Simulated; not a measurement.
Geometry (Å), basis def2-SVPD:
```xyz
3

Ba    -0.03955     0.19697     0.22971
F     -0.13682     0.80481    -1.97500
F      0.38294    -2.03042     0.54571
```

Output of a run of the program:

```
WARN dft: RAYON_NUM_THREADS=1 ignored (pool sized by the plan → 1); use --threads N
Functional definition: HF
integrals: 0.09 GiB planned
668 factors; integrals over basis functions are off by at most 1.0e-3 eV
mean field: 0.17 GiB planned
mean field evaluation 1: about -6094.1125 eV, gradient 7.6e0 eV
mean field evaluation 2: about -6094.1180 eV, gradient 7.6e0 eV
mean field evaluation 4: about -6094.9250 eV, gradient 1.5e0 eV
mean field evaluation 8: about -6095.0359 eV, gradient 3.2e-2 eV
mean field evaluation 16: about -6094.1130 eV, gradient 7.6e0 eV
mean field evaluation 32: about -6094.2633 eV, gradient 5.6e-1 eV
mean field evaluation 64: about -6094.1804 eV, gradient 6.4e-3 eV
mean field evaluation 96: about -6093.6901 eV, gradient 3.6e-1 eV
mean field evaluation 128: about -6092.8351 eV, gradient 2.8e-4 eV
mean field evaluation 160: about -6093.6750 eV, gradient 4.8e-3 eV
mean field evaluation 192: about -6092.8254 eV, gradient 2.0e-2 eV
mean field evaluation 224: about -6092.4780 eV, gradient 2.2e0 eV
mean field evaluation 256: about -6093.9033 eV, gradient 1.0e0 eV
mean field evaluation 288: about -6092.8351 eV, gradient 9.1e-3 eV
mean field evaluation 320: about -6092.4302 eV, gradient 2.8e-2 eV
mean field -6095.03581840 eV, -223.9884349627 hartree, gradient 1.3e-6 eV, S^2 0.750127; 14 other end points of the search recorded, 0 dependent functions left out
determinant -6095.03581840 eV, -223.9884349627 hartree, with singles and doubles -6106.99159690 eV, -224.4278017185 hartree
determinant -6094.18042997 eV, -223.9570000175 hartree, with singles and doubles -6106.13794925 eV, -224.3964307459 hartree
determinant -6093.83033625 eV, -223.9441343106 hartree, with singles and doubles -6105.79995407 eV, -224.3840096522 hartree
determinant -6093.67501351 eV, -223.9384263051 hartree, with singles and doubles -6105.68931050 eV, -224.3799435760 hartree
determinant -6092.83513019 eV, -223.9075611626 hartree, with singles and doubles -6104.80731515 eV, -224.3475308448 hartree
determinant -6092.82542724 eV, -223.9072045857 hartree, with singles and doubles -6104.80718145 eV, -224.3475259314 hartree
determinant -6092.43011368 eV, -223.8926770803 hartree, with singles and doubles -6104.40531633 eV, -224.3327576605 hartree
6 core orbitals not correlated, not the lowest: weight in the atoms' cores, before any rotation towards them, 0.896 or more for the frozen orbitals, at most 0.061 for the correlated occupied ones
reference -6095.03581840 eV, -223.9884349627 hartree; 9, 8 occupied and 64, 65 virtual orbitals, 668 factors
densities: 0.54 GiB planned
second order -12.06225777 eV of doubles, -0.00000000 eV of singles
coupled cluster: 0.39 GiB planned
cycle   1  -11.95087855 eV  change   -7.0e-2 eV  update   2.2e-2
cycle   2  -11.96924754 eV  change   -1.8e-2 eV  update   7.7e-3
cycle   3  -11.96975041 eV  change   -5.0e-4 eV  update   5.4e-3
cycle   4  -11.97215090 eV  change   -2.4e-3 eV  update   2.2e-3
cycle   5  -11.97190753 eV  change    2.4e-4 eV  update   1.1e-3
cycle   6  -11.97178606 eV  change    1.2e-4 eV  update   4.4e-4
cycle   7  -11.97173662 eV  change    4.9e-5 eV  update   2.0e-4
cycle   8  -11.97171493 eV  change    2.2e-5 eV  update   7.1e-5
cycle   9  -11.97173718 eV  change   -2.2e-5 eV  update   3.1e-5
cycle  10  -11.97174442 eV  change   -7.2e-6 eV  update   1.3e-5
cycle  11  -11.97174264 eV  change    1.8e-6 eV  update   5.0e-6
cycle  12  -11.97174279 eV  change   -1.6e-7 eV  update   2.0e-6
cycle  13  -11.97174250 eV  change    2.9e-7 eV  update   7.9e-7
cycle  14  -11.97174248 eV  change    1.3e-8 eV  update   2.8e-7
perturbative correction -0.26442574 eV, -0.0097174667 hartree
the calculation of the forces begins
Total energy: -6107.27198663 eV, -224.4381058509 hartree
Atom 0 at    -0.039554     0.196973     0.229706 Å, force    -0.114697     0.571172     0.666091 eV/Å
Atom 1 at    -0.136820     0.804811    -1.974995 Å, force    -0.036744     0.227681    -0.789374 eV/Å
Atom 2 at     0.382935    -2.030420     0.545712 Å, force     0.151441    -0.798853     0.123283 eV/Å
Dipole moment:     0.076765    -0.382274    -0.445801 e Å
```

**Question.** Write an input that produces this run.

**Answer.** Several could match; the one computed here: 
Input:
```yaml
crystal:
  periodic: [false, false, false]
  atoms:
    - {symbol: Ba, position_ang: [-0.03955420, 0.19697290, 0.22970621]}
    - {symbol: F, position_ang: [-0.13682020, 0.80481059, -1.97499508]}
    - {symbol: F, position_ang: [0.38293525, -2.03041977, 0.54571198]}
basis:
  gaussian:
    orbitals: def2-SVPD
total_charge: -1
magnetization: {spin_polarized: true, initial_magnetization: 1}
correlation: {method: ccsd_t, electrons: outside_noble_gas}
output: {forces: true}
```
